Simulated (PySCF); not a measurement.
## How methods differ on the ionisation energy of Fr⁷⁸⁺

Fr⁷⁸⁺ [He] 2s2 2p5 [2p1/2^2 2p3/2^3, M_J = 3/2] → Fr⁷⁹⁺ [He] 2s2 2p4 [2p1/2^2 2p3/2^2, M_J = 2], as a difference of total energies. All numbers are calculated (PySCF 2.14, the two-component X2C-1e Hamiltonian, in an even-tempered Gaussian basis (16 s from 71 bohr⁻², ratio 2.4; 13 p from 92 bohr⁻², ratio 2.4; 5 d from 310 bohr⁻², ratio 2.6; 4 f from 470 bohr⁻², ratio 2.6)). Correlated levels: nothing frozen; the 22 highest virtual spinors dropped. "Screened" scales the spin-orbit matrix elements by Boettger's factors to mimic the two-electron term; Breit and QED terms are absent.

| method | ionisation energy (eV) |
| --- | --- |
| GHF (spin-free) | 23565.6 |
| GMP2 (spin-free) | 23567.4 |
| GHF (screened spin-orbit) | 22758.0 |
| GMP2 (screened spin-orbit) | 22759.7 |

For this ion Breit and QED terms and the two-electron picture change, all absent here, outweigh the correlation shift from GHF to GMP2.

The spin-free rows relax to the high-spin LS determinant and lack the spin-orbit shift.

The labels give the starting determinants; with spin-orbit coupling the two ends relaxed to ⟨J²⟩ = 3.75, ⟨L²⟩ = 2.05, ⟨S²⟩ = 0.80 and ⟨J²⟩ = 6.00, ⟨L²⟩ = 3.34, ⟨S²⟩ = 1.38.

For comparison: 22730 ± 120 eV (theoretical estimate listed by NIST; NIST Atomic Spectra Database, ionization energies).
